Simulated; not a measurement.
Values are calculated unless marked as measured or tabulated.
All-electron atom: Ra LXIV in [Ar] 3d7.

Level of theory: scalar-relativistic Kohn-Sham, PBE, spin-unpolarised, spherical densities, point nucleus (a radial shooting solver on a logarithmic mesh with Libxc functionals).

Energy parts (eV):
total: -575891.03
kinetic: 680236.73
electron-nucleus: -1327513.81
Hartree: 78825.52
exchange-correlation: -7439.47

Orbitals (lengths in bohr, moments of r in powers of bohr):
orbital  occ.  eigenvalue (eV)  <1/r>       <r^4>
1s          2        -108565.8  113.8   2.463e-07
2s          2        -23379.09  26.88  0.00003384
2p          6        -20366.20  22.92  0.00002942
3s          2        -8630.957  10.29    0.001055
3p          6        -7770.264  9.168    0.001168
3d          7        -7047.643  8.552   0.0008341

The highest occupied level is 3d at -7047.6 eV. The density falls to 0.001 e/bohr^3 at r = 0.52 bohr.

The run behind this took 0.08 s of wall time on one thread (processor not recorded).
